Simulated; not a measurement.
Es3+, 96 electrons, occupied as [Rn] 5f9 7p1 (not the ground configuration).

Method: Dirac Kohn-Sham, exchange-only B88, spin-unpolarised, spherical densities, finite nucleus; open shells fill j = l - 1/2 first; Fermi nuclear charge, rms radius 5.85 fm (estimated from 0.836 A^(1/3) + 0.57 fm); computed with a radial shooting solver on a logarithmic mesh with Libxc functionals.

Energy parts (hartree):
part                   energy
total             -33963.5291
kinetic            43414.8323
electron-nucleus  -89236.7041
Hartree            12402.9220
exchange            -544.5792

Orbitals (lengths in bohr, moments of r in powers of bohr; <r^-3> diverges for s and p1/2; r(max) is where P^2 peaks):
orbital  occ.  eigenvalue (hartree)       <r^4>  <r^-3>    r(max)  small-component weight
1s1/2       2             -5094.721   1.315e-07       -  0.007067                1.51e-01
2s1/2       2             -980.1835  0.00001713       -   0.04325                3.62e-02
2p1/2       2             -949.0966   9.520e-06       -   0.03013                3.65e-02
2p3/2       4             -745.1344  0.00002059   46290   0.04002                2.98e-02
3s1/2       2             -254.0928   0.0006080       -    0.1226                1.26e-02
3p1/2       2             -239.5554   0.0005067       -    0.1129                1.26e-02
3p3/2       4             -191.6649   0.0008866   11860    0.1323                1.06e-02
3d3/2       4             -168.6845   0.0005501    2127    0.1011                1.05e-02
3d5/2       6             -159.4105   0.0006421    1562    0.1062                1.00e-02
4s1/2       2             -68.38289     0.01190       -    0.2719                4.70e-03
4p1/2       2             -61.61531     0.01185       -    0.2670                4.60e-03
4p3/2       4             -48.67320     0.01948    3260    0.3039                3.84e-03
4d3/2       4             -37.95045     0.01956   557.7    0.2906                3.63e-03
4d5/2       6             -35.63980     0.02231   397.4    0.3008                3.45e-03
4f5/2       6             -21.51095     0.02105   102.5    0.2515                3.11e-03
4f7/2       8             -20.87326     0.02240   94.97    0.2559                3.04e-03
5s1/2       2             -16.68035      0.1954       -    0.5543                1.62e-03
5p1/2       2             -13.89455      0.2258       -    0.5657                1.52e-03
5p3/2       4             -10.56316      0.3749   834.9    0.6393                1.24e-03
5d3/2       4              -6.46998      0.5773   122.4    0.6776                1.02e-03
5d5/2       6              -5.97307      0.6686   85.66    0.7006                9.61e-04
5f5/2       6              -1.49436       3.316   12.41    0.8292                5.38e-04
5f7/2       3              -1.42079       3.724   11.20    0.8455                5.15e-04
6s1/2       2              -3.37325       4.360       -     1.155                4.10e-04
6p1/2       2              -2.51606       6.602       -     1.244                3.37e-04
6p3/2       4              -1.94464       12.28   136.2     1.440                2.48e-04
7p1/2       1              -0.75376       213.0       -     3.055                6.32e-05
7p3/2       0              -0.65885       339.5   24.23     3.492                5.21e-05

The highest occupied level is 7p1/2 at -20.511 eV. Summed over all electrons, <r^2> = 57.72 bohr^2, which gives a Langevin (diamagnetic) susceptibility term of -45.7 x 10^-6 cm^3/mol. The electron density at the nucleus is 1.121e+07 e/bohr^3.

The run behind this took 0.22 s on one thread (processor not recorded).
